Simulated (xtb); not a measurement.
trans-dichloroethylene (C$_{2}$H$_{2}$Cl$_{2}$), singlet, geometry from GFN2-xTB. Base run: GFN0-xTB (xtb 6.7.1).

Geometry (Å):
```xyz
6

Cl     2.1033     0.3610     0.0183
C      0.5523    -0.3648    -0.0012
C     -0.5523     0.3648     0.0012
Cl    -2.1033    -0.3610    -0.0183
H      0.5583    -1.4433    -0.0154
H     -0.5583     1.4433     0.0154
```
All else is at xtb's defaults.
Base energy -13.86932 Eh.

Each row names what was changed in the base input (with any setting that the change needs).

| change | ΔE vs base (kcal/mol) | HOMO-LUMO gap (eV) |
|---|---|---|
| base | 0.000 | 4.10 |
| etemp = 10 | 0.000 | 4.10 |
| acc = 1000 | 0.000 | 4.10 |
| etemp = 10000 | -12.46 | 4.10 |
| acc = 0.0001 | 0.000 | 4.10 |
